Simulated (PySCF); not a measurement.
A PySCF script (with the pyscf-properties extension) for the NMR shieldings of SMILES F[Si]([SiH3])([SiH3])[GeH3], FGeH$_{9}$Si$_{3}$, on a GFN2-xTB geometry:

```python
import basis_set_exchange as bse
import numpy as np
from pyscf import gto, dft
from pyscf.prop import nmr

atoms = """
F     0.418543    0.116188   -2.048237
Si    0.171023    0.050365   -0.426087
Si    1.648435   -1.594826    0.316719
Si    0.436684    2.255364    0.287168
Ge   -2.080899   -0.657334   -0.320127
H     1.461659   -2.903655   -0.316174
H     1.478046   -1.781233    1.761128
H     3.040164   -1.196671    0.088791
H    -0.462901    3.211939   -0.364211
H     0.183051    2.331732    1.729235
H     1.806638    2.723009    0.059309
H    -3.107112    0.245066   -0.946811
H    -2.402302   -1.994191   -0.928192
H    -2.591706   -0.806227    1.085325
"""
names = dict.fromkeys(["F", "Si", "Ge", "H"], "pcSseg-1")
basis = {el: gto.basis.parse(bse.get_basis(n, elements=[el], fmt="nwchem")) for el, n in names.items()}
mol = gto.M(atom=atoms, basis=basis, charge=0, verbose=0)
mf = dft.RKS(mol, xc="PBE0")
mf.grids.level = 2
mf.grids.alignment = dft.numint.BLKSIZE   # the property module wants whole blocks of grid points
mf.conv_tol = 1e-9
mf.kernel()

calc = nmr.RKS(mf)   # GIAO
C = mf.mo_coeff
Co = C[:, mf.mo_occ > 0]
resp = mf.gen_response(singlet=True, hermi=2)
def vind(x):   # induced exchange potential for any number of trial vectors
    d = np.einsum("pi,xij,qj->xpq", C, 2 * x.reshape(-1, C.shape[1], Co.shape[1]), Co, optimize=True)
    return np.einsum("xpq,pi,qj->xij", resp(d - d.transpose(0, 2, 1)), C, Co, optimize=True).ravel()
mo1, _ = nmr.rhf.solve_mo1(calc, with_cphf=vind)
sigma = calc.kernel(mo1)
for i, s in enumerate(sigma):   # ppm
    print("%2d %-2s %9.2f" % (i, mol.atom_pure_symbol(i), np.trace(s) / 3))
```

Problem. What are the results?

Solution. 
```
 0 F     444.64
 1 Si    294.17
 2 Si    459.02
 3 Si    459.02
 4 Ge   1696.05
 5 H      27.80
 6 H      28.30
 7 H      27.86
 8 H      27.79
 9 H      28.30
10 H      27.86
11 H      28.19
12 H      28.19
13 H      28.67
```

These numbers come from an equivalent density-fitted implementation of the same equations, which agrees with the script to about 0.01 ppm for H and up to a few tenths of a ppm for heavy atoms, so last digits may differ.

Relativistic effects, spin–orbit coupling among them, are left out; they matter for Ge and for the light atoms bonded to it.

Size and cost of the density-fitted run: 175 basis functions, 46 s wall time on 1 thread of an Arm Neoverse N1, shared host; peak memory 0.76 GiB.
